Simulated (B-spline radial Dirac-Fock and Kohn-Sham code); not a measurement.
Core and valence levels of Ac⁵⁵⁺

System: the Ac⁵⁵⁺ ion in the configuration [Ar] 3d10 4s2 4p4; nuclear rms radius 5.6697 fm (A = 227).

Calculated with a radial finite-basis atomic code, using Dirac-Fock ΔSCF + Breit + QED. Correlation and solid-state effects are left out. Energies are counted from the vacuum level. Subshells whose hole state is unreliable or did not converge are left out.

All terms are in eV, carry their sign (relaxation lowers the binding energy) and add up to the binding energy; ⟨r⟩ is the mean radius of the orbital in the initial state.

```
subshell  −ε (Koopmans)  relaxation    Gaunt  retardation      QED  binding energy  ⟨r⟩ (bohr)
       K       110620.7      -61.85  -475.36        45.79  -227.66        109901.6       0.014
      L1        23080.7      -23.64   -58.16         4.57   -36.98         22966.5       0.059
      L2        22323.8      -28.59   -96.51         9.35    -2.35         22205.7       0.048
      M1         7997.8       -4.96   -12.86         1.12    -9.02          7972.1       0.152
      M2         7663.4       -5.78   -20.76         1.81    -0.86          7637.8       0.143
      M4         6364.8       -6.40    -9.80         1.00     0.61          6350.2       0.138
      M5         6203.1       -5.86    -7.14         1.09     0.20          6191.4       0.142
      N1         3822.4       -0.59    -4.40         0.48    -2.99          3814.9       0.304
    N2,3         3499.5       -0.59    -5.27         1.03    -0.39          3494.3       0.323
```

For the deepest level, K (1s), the Breit terms make up -0.391 % of the binding energy, QED -0.207 % and orbital relaxation -0.056 %.

Spin-orbit splittings: 3d 158.8 eV.

Going to the tabulated ground configuration of the next ion removes an electron from N2,3 (4p), computed at 3494.3 eV. NIST lists 3409 ± 5 eV as the ionisation energy of this species (theoretical), -85.29 eV from the computed value. Where a p, d or f shell is open in either ion the computed value averages over both j values and all terms, while the table refers to the lowest levels; that difference holds spin-orbit splitting (largest in heavy or highly charged ions), term energies where several electrons share open shells, and correlation, and it can reach 10 % or more.
